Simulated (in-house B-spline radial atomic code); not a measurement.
Ionisation energies with and without relativity, with size and susceptibility from the Dirac run. Dirac energy differences include first-order Breit, QED and recoil terms. NIST's values go from ground level to ground level; the uncertainty of those that are theory runs from under 0.1 % in few-electron ions to several per cent in heavy many-electron ones. Computed with a radial B-spline atomic code at the basis-set limit: non-relativistic Hartree-Fock and Dirac-Hartree-Fock, averages of the configuration (point nuclei without relativity, finite nuclei with it).

For ions that NIST doesn't list, the configuration is carried over from the isoelectronic series.

Some pairs differ by more than the removed electron.

```tsv
ion	configuration	configuration after	ionisation non-relativistic (eV)	ionisation Dirac Breit and QED (eV)	tabulated value (eV)	tabulated kind	radius at density 0.001 (bohr)	diamagnetic susceptibility (10⁻⁶ cm³/mol)
Ne+	[He] 2s2 2p5	[He] 2s2 2p4	41.05	41.02	40.96297	measured	2.578	-5.346
Se+	[Ar] 3d10 4s2 4p3	[Ar] 3d10 4s2 4p2	19.52	19.52	21.196	measured	3.919	-24.765
Rh+	[Kr] 4d8	[Kr] 4d7	?	?	?	semi-empirical	?	?
Ag+	[Kr] 4d10	[Kr] 4d9	20.31	19.90	21.4844	measured	3.509	-27.24
Sb+	[Kr] 4d10 5s2 5p2	[Kr] 4d10 5s2 5p1	15.37	15.40	16.626	measured	4.318	-38.456
La+	[Xe] 5d2	[Xe] 5d1	10.22	9.82	11.18496	measured	4.437	-48.214
Ra+	[Rn] 7s1	[Xe] 4f14 5d10 6s2 6p6	8.54	9.44	10.14718	measured	4.824	-64.513
Np+	[Rn] 5f4 6d1 7s1	[Rn] 5f5	?	?	?	semi-empirical	?	?
Cf+	[Rn] 5f10 7s1	[Rn] 5f10	9.54	11.24	12	semi-empirical	4.481	-55.64
Ds+	[Rn] 5f14 6d7 7s2	[Rn] 5f14 6d6 7s2	?	?	-	-	?	?
Cn+	[Rn] 5f14 6d10 7s1	[Rn] 5f14 6d9 7s1	24.62	21.07	-	-	3.984	-53.773
```

**Question.** Fill in the row of Rh+.

**Answer.** ionisation non-relativistic (eV): 17.75; ionisation Dirac Breit and QED (eV): 17.41; tabulated value (eV): 18.08; radius at density 0.001 (bohr): 3.673; diamagnetic susceptibility (10⁻⁶ cm³/mol): -28.589.

**Question.** Fill in the row of Np+.

**Answer.** ionisation non-relativistic (eV): 4.64; ionisation Dirac Breit and QED (eV): 11.19; tabulated value (eV): 11.5; radius at density 0.001 (bohr): 4.81; diamagnetic susceptibility (10⁻⁶ cm³/mol): -63.506.

**Question.** Fill in the row of Ds+.

**Answer.** ionisation non-relativistic (eV): 25.01; ionisation Dirac Breit and QED (eV): 20.29; radius at density 0.001 (bohr): 4.189; diamagnetic susceptibility (10⁻⁶ cm³/mol): -56.226.

Timing: 44 timed runs behind this took 0.03 to 3.3 s of wall time each (median 0.48 s), on one thread (processor not recorded).
